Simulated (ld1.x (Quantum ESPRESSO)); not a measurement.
**caesium (Cs): PAW pseudisation with PBEsol, scalar-relativistic reference atom.**

- Element: Cs
- Generator: ld1.x (Quantum ESPRESSO) 7.5
- Type: PAW
- Functional: PBEsol
- Relativity: scalar-relativistic
- Frozen core: [Xe]
- Valence charge: 1
- Reference configuration: 5d0 6s1 6p0
- Partial waves: 6s (bound): rcut 3.30, rcutus 4.10 bohr; 6s channel at 0.25 Ry: rcut 3.30, rcutus 4.10 bohr; 6p (bound, empty): rcut 3.20, rcutus 4.45 bohr; 6p channel at 2.7 Ry: rcut 3.20, rcutus 4.45 bohr; 5d (bound, empty): rcut 2.85, rcutus 3.40 bohr; 5d channel at 0.9 Ry: rcut 2.85, rcutus 3.40 bohr
- Local potential: all-electron potential smoothed inside 2.55 bohr (lloc = -2)
- Core correction: Bessel-smoothed model core inside 3.35 bohr
- Augmentation charge: BESSEL, radius 3.20 bohr

All-electron outer shells of the reference configuration (PBEsol, scalar-relativistic, ld1.x):

```csv
shell,level (eV),outermost node (bohr),outermost maximum (bohr)
5s,-26.79,0.82,1.54
5p,-13.55,0.89,1.79
6s,-2.08,2.11,4.80
6p,-0.73,2.61,6.64
5d,-0.38,1.06,3.42
```

Problem. Does this generation succeed?

Solution. No. ld1.x (Quantum ESPRESSO) 7.5 stopped with "new_paw_hamiltonian: negative rho": the spherical valence density built from the smooth waves and the augmentation charge turned negative at some radius.

Time and hardware: the run behind this lasted 0.2 s of wall time on one thread (processor not recorded).
